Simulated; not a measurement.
A set of 12 reactions (ligand exchange), with CCSD(T)/CBS values in kJ/mol:

| reaction | ΔE |
| --- | --- |
| `C[O][Al]([CH3])[OH]` + H–F → `C[O][Al]([CH3])[F]` + H₂O | -53.9 |
| `Cl[Si](Cl)(Cl)I` + `C=CS` → `C=CS[Si](Cl)(Cl)Cl` + HI | 20.9 |
| `C[SiH2]OC(C)=O` + `BS` → `BS[SiH2]C` + `CC(=O)O` | 33.5 |
| `[OH][SbH2]` + HCl → `[Cl][SbH2]` + H₂O | -69.0 |
| `[F][GeH2][SiH2]S` + `[CH3][Zn][TeH]` → `[CH3][Zn][Te][GeH2][F]` + `[SiH3]S` | -80.4 |
| `[CH3][In]([NH2])[NH2]` + CH₃OH → `C[O][In]([CH3])[NH2]` + NH₃ | -24.1 |
| `C=CB(C)Cl` + HBr → `CB(Cl)Br` + `C=C` | -56.5 |
| `O[SiH2][SiH](O)[SiH3]` + `OC(F)[SiH3]` → `FC([SiH3])O[SiH3]` + `O[SiH2][SiH2]O` | -81.2 |
| `N=C(O)[SiH2][SiH3]` + `NC(O)O` → `OC(O)N[SiH3]` + `N=C(O)[SiH3]` | -33.8 |
| `[NH2][AlH][SiH2]O` + HBr → `[NH2][AlH][Br]` + `O[SiH3]` | -180.0 |
| `C[SiH2]NCF` + `CN[SiH3]` → `C[SiH2]N(C)[SiH3]` + `NCF` | -14.8 |
| `[CH3][Ga]([Cl])[C]#N` + CH₃OH → `C[O][Ga]([CH3])[Cl]` + `C#N` | -14.3 |

Gas-phase electronic energies from the program, PBE0-D4/def2-TZVP geometries. CBS: MP2 limit from def2 TZ/QZ plus the TZ coupled-cluster correction, frozen cores. This one scheme is used for every species. DFT in def2-TZVPP. def2 core potentials past Kr. For Br, Ga, Ge, I, In, Sb, Te outer-core shells are correlated without core-valence functions, which leaves a few kJ/mol of doubt a bond. Scalar relativity is left out up to krypton. One conformer a species, not always the lowest.

Question: Give the mean, mean absolute and largest difference (level minus CCSD(T)/CBS, kJ/mol) for: PBE-D4, r2SCAN-D4, ωB97X-V, B2PLYP, PBE, r2SCAN, HF/def2-TZVPP, MP2/def2-TZVPP, SCS-MP2/def2-TZVPP, CCSD/def2-TZVPP, HF/def2-QZVPP, SCS-MP2/def2-QZVPP, HF/CBS(def2), MP2/CBS(def2). (Best estimate.)

Answer: Computed: 
```tsv
level	mean	mean absolute	largest
PBE-D4	5.7	8.9	25.6
r2SCAN-D4	0.9	3.2	7.2
ωB97X-V	1.4	2.1	3.6
B2PLYP	0.2	2.4	-5.1
PBE	6.7	9.0	24.8
r2SCAN	1.2	2.9	6.9
HF/def2-TZVPP	-2.8	9.9	-23.7
MP2/def2-TZVPP	-2.7	4.0	-10.0
SCS-MP2/def2-TZVPP	-2.0	4.2	-12.7
CCSD/def2-TZVPP	1.0	2.8	5.0
HF/def2-QZVPP	-2.9	10.4	-25.2
SCS-MP2/def2-QZVPP	-2.6	4.0	-12.7
HF/CBS(def2)	-2.9	10.4	-25.5
MP2/CBS(def2)	-3.6	4.6	-13.0
```

The largest T1 diagnostic in the set is 0.015, for `BS` (customary mark 0.02).

CCSD(T)/CBS is a level of theory with its own doubt, and the functionals carry their triple-zeta basis error, so these figures describe this set and don't rank the functionals.

Wall times of runs on species here (2 to 16 atoms): PBE-D4/def2-TZVPP single point (45 runs), 0.2 to 6.5 s each on 2 to 4 threads, plus one NVIDIA H100 GPU for 5 of the runs; wB97X-V/def2-TZVPP single point (45 runs), 0.4 to 14 s each on 2 to 4 threads, plus one NVIDIA H100 GPU for 5 of the runs; CCSD(T)/def2-TZVPP single point (43 runs), 0.25 s to 11 min each on 2 to 4 threads, plus one NVIDIA H100 GPU for 5 of the runs; PBE0-D4/def2-TZVP vibrational analysis (37 runs), 0.8 s to 3.9 min each on 2 to 4 threads, plus one NVIDIA H100 GPU for 3 of the runs. They ran on various AMD EPYC, Arm Neoverse and Intel Xeon processors (where recorded). Some hosts and some GPUs were shared, so the times are rough. The program was a development build.
